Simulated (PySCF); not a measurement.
Isomers of C4H5BF2, mass 102.045 u with the commonest isotopes. Theory: PBE0-D3(BJ)/def2-SVP geometry optimisation, gas phase in PySCF 2.14.0. One conformer each, none proved a minimum here; rigid rotors.

**Question.** Order these by rotational constant A, smallest first.
A. `FB(F)C1=CCC1`
B. `[CH2:1]=[CH:2]/[CH:3]=[CH:4]\[B:5]([F:6])[F:7]` with C1–C2–C3–C4 180°
C. `[F:1][B:2]([F:3])[CH2:4][C:5]1=[CH:6][CH2:7]1` with F1–B2–C4–C5 -117°, B2–C4–C5–C6 104°

**Answer.** C (5273 MHz), A (5751 MHz), B (6840 MHz).

**Question.** Order these by out-of-plane moment Σ m c² = (Ia + Ib − Ic)/2, largest first.
A. `FB(F)C1=CCC1`
B. `[CH2:1]=[CH:2]/[CH:3]=[CH:4]\[B:5]([F:6])[F:7]` with C1–C2–C3–C4 180°
C. `[F:1][B:2]([F:3])[CH2:4][C:5]1=[CH:6][CH2:7]1` with F1–B2–C4–C5 -117°, B2–C4–C5–C6 104°

**Answer.** C (25.47 u·Å²), A (3.21 u·Å²), B (0.01 u·Å²).

**Question.** Order these by rotational constant B, largest first.
A. `FB(F)C1=CCC1`
B. `[CH2:1]=[CH:2]/[CH:3]=[CH:4]\[B:5]([F:6])[F:7]` with C1–C2–C3–C4 180°
C. `[F:1][B:2]([F:3])[CH2:4][C:5]1=[CH:6][CH2:7]1` with F1–B2–C4–C5 -117°, B2–C4–C5–C6 104°

**Answer.** A (1714 MHz), C (1603 MHz), B (1349 MHz).

```json
{"SMILES": "C=C/C=C\\B(F)F", "point group": "–", "Ia (u·Å²)": "73.89", "Ib (u·Å²)": "374.69", "Ic (u·Å²)": "448.57", "κ": "-0.92", "μa (D)": "2.20", "μb (D)": "0.85", "μc (D)": "0.00"}
{"SMILES": "FB(F)CC1=CC1", "point group": "C1", "Ia (u·Å²)": "95.85", "Ib (u·Å²)": "315.17", "Ic (u·Å²)": "360.09", "κ": "-0.90", "μa (D)": "0.47", "μb (D)": "1.04", "μc (D)": "0.88"}
{"SMILES": "FB(F)C1=CCC1", "point group": "Cs", "Ia (u·Å²)": "87.88", "Ib (u·Å²)": "294.93", "Ic (u·Å²)": "376.38", "κ": "-0.83", "μa (D)": "2.32", "μb (D)": "0.19", "μc (D)": "0.00"}
```

Cost: 3 timed runs behind this (PBE0-D3(BJ)/def2-SVP geometry optimisation; inputs of 12 atoms) took 36 to 84 s of wall time each, on one thread of Arm Neoverse N1 or Arm Neoverse V2 (where recorded). Some hosts were shared, so the times are rough.
